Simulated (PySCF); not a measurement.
Precursor series Ti NH2-CH3. Isolated molecules, 0 K electronic values unless said otherwise. One relaxed conformer stands for each flexible species; it need not be the lowest.

The numbers are results of B3LYP-D3(BJ)/def2-TZVP // TPSS-D3(BJ)/def2-SVP (PySCF 2.14.0), not measurements. B3LYP has the VWN-RPA correlation part, as in Gaussian. 

```csv
species,HOMO (eV),charge on the central atom (Mulliken) (e)
0 of 4 NH2 replaced by CH3,-6.55,1.61
1 of 4 NH2 replaced by CH3 ([Ti(NH2)3(CH3)]),-6.70,1.52
3 of 4 NH2 replaced by CH3 ([Ti(NH2)(CH3)3]),…,1.31
4 of 4 NH2 replaced by CH3 ([Ti(CH3)4]),…,1.25
```

Task: Complete the blanks.

Result: 
- 3 of 4 NH2 replaced by CH3 ([Ti(NH2)(CH3)3]), HOMO (eV): -7.05
- 4 of 4 NH2 replaced by CH3 ([Ti(CH3)4]), HOMO (eV): -7.28
